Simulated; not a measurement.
Trend from Ac to Lr: ionisation energy by Delta-SCF between NIST ground configurations, and size. All-electron calculation, Dirac Kohn-Sham, LDA (Slater exchange, Perdew-Wang correlation), spin-unpolarised, spherical densities, point nucleus; open shells fill j = l - 1/2 first. Program: a radial shooting solver on a logarithmic mesh with Libxc functionals.

species      configuration  IE (eV)  NIST (eV)       kind  -e(HOMO) (eV)  r at 0.001 e/bohr^3 (bohr)
Ac            [Rn] 6d1 7s2    5.491      5.380       exp.  2.533 (6d3/2)                        5.52
Th            [Rn] 6d2 7s2    6.577      6.307       exp.  3.386 (6d3/2)                        5.45
Pa        [Rn] 5f2 6d1 7s2    5.803        5.9  semi-emp.  2.527 (5f5/2)                        5.40
U         [Rn] 5f3 6d1 7s2    5.845      6.194       exp.  2.670 (6d3/2)                        5.35
Np        [Rn] 5f4 6d1 7s2    6.971      6.266       exp.  2.624 (6d3/2)                        5.31
Pu            [Rn] 5f6 7s2    6.549      6.026       exp.  2.230 (5f5/2)                        5.22
Am            [Rn] 5f7 7s2    6.630      5.974       exp.  1.779 (5f7/2)                        5.18
Cm        [Rn] 5f7 6d1 7s2    5.746      5.992       exp.  2.412 (6d3/2)                        5.19
Bk            [Rn] 5f9 7s2    6.787      6.198       exp.  2.768 (5f7/2)                        5.10
Cf           [Rn] 5f10 7s2    6.865      6.282       exp.  3.219 (5f7/2)                        5.06
Es           [Rn] 5f11 7s2    6.943      6.368       exp.  3.644 (5f7/2)                        5.03
Fm           [Rn] 5f12 7s2    7.023        6.5  semi-emp.  4.043 (5f7/2)                        4.99
Md           [Rn] 5f13 7s2    7.104        6.6  semi-emp.  4.317 (7s1/2)                        4.96
No           [Rn] 5f14 7s2    7.187      6.626       exp.  4.365 (7s1/2)                        4.93
Lr       [Rn] 5f14 7s2 7p1    4.864       4.96       exp.  2.497 (7p1/2)                        5.19

Reference values: NIST Atomic Spectra Database (exp. = measured, semi-emp. = semi-empirical, theory = theoretical value adopted there). Spin polarisation and multiplet splitting are left out, so open shells lie too high by an amount that depends on their filling.

Beside tabulated values, note that spin-unpolarised runs miss the spin-polarisation part of the exchange energy of open shells.

Timing: 30 timed runs behind this took 0.25 to 0.33 s of wall time each (median 0.31 s), on one thread (processor not recorded).
